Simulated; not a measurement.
Effect of the nuclear size on neutral meitnerium, [Rn] 5f14 6d7 7s2. All-electron calculation, Dirac Kohn-Sham, PBE, spin-unpolarised, spherical densities, finite nucleus; open shells fill j = l - 1/2 first; Fermi nuclear charge, rms radius 6.02 fm. Program: a radial shooting solver on a logarithmic mesh with Libxc functionals. The rms radius is varied about that value; shifts are against it.

rms radius (fm),total energy shift (eV),density at nucleus (e/bohr^3),1s1/2 shift (meV),2s1/2 shift (meV),6s1/2 shift (meV),6p1/2 shift (meV),7s1/2 shift (meV),6d5/2 shift (meV),7p1/2 (empty) shift (meV)
5.1889,-515,3.04e+07,-186000,-38200,-173,-17.1,-16.1,7.13,1.26
5.821,-124,2.753e+07,-44900,-9210,-41.7,-4.13,-3.86,1.72,0.304
6.0196,0,2.675e+07,0.000,0.000,0.000,0.000,0.000,0.000,0.000
6.5915,360,2.473e+07,130000,26700,121,12.1,11.2,-4.99,-0.880
7.3138,822,2.26e+07,297000,60900,275,27.6,25.5,-11.4,-2.00

Slopes of the eigenvalues against <r^2> in GHz/fm^2, as finite differences over the two radii next to the reference (eigenvalue slopes, not the field-shift constants of lines): 1s1/2 4430000, 2s1/2 909000, 6s1/2 4110, 6p1/2 410, 7s1/2 381, 6d5/2 -170, 7p1/2 (empty) -29.9.

Timing: 5 timed runs behind this needed 0.21 s of wall time each, on one thread (processor not recorded).
